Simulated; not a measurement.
Consider the ligand exchange at a Ge–O bond: `[CH3][GeH2][O]C=S` + `BO` → `B[O][GeH2][CH3]` + `OC=S`.

Isolated molecules relaxed with PBE0-D4/def2-TZVP; ΔE leaves out vibrations. CBS: MP2 limit from def2 TZ/QZ plus the TZ coupled-cluster correction, frozen cores. This one scheme is used for every species. Functionals use def2-TZVPP. B3LYP here is the variant with VWN-RPA as its local correlation; programs differ in this. For Ge outer-core shells are correlated without core-valence functions, which leaves a few kJ/mol of doubt a bond. Scalar relativity is left out up to krypton. Each species was taken in one conformer, which may not be the lowest.

**Question.** Is it downhill or uphill in electronic energy at CCSD(T)/CBS, and by how much? (An estimate is asked.)

**Answer.** The program gave: Uphill: ΔE = +9.2 kJ/mol.

**Question.** What do these levels give: PBE-D4, B3LYP, MP2/def2-TZVPP, CCSD/def2-TZVPP, MP2/def2-QZVPP, HF/CBS(def2)? (An estimate is asked.)

**Answer.** The program gave: PBE-D4 10.2, B3LYP 9.9, MP2/def2-TZVPP 10.4, CCSD/def2-TZVPP 8.0, MP2/def2-QZVPP 10.7, HF/CBS(def2) 8.9 kJ/mol.

Largest T1 diagnostic among the species: 0.018.

Wall-clock times of runs on species here (5 to 11 atoms): PBE-D4/def2-TZVPP single point (4 runs), 0.75 to 2.5 s each; CCSD(T)/def2-TZVPP single point (4 runs), 2.5 s to 4.4 min each. They ran on 2 to 4 threads of various Arm Neoverse and Intel Xeon processors (where recorded). Some hosts were shared with other jobs. The program was a development build.
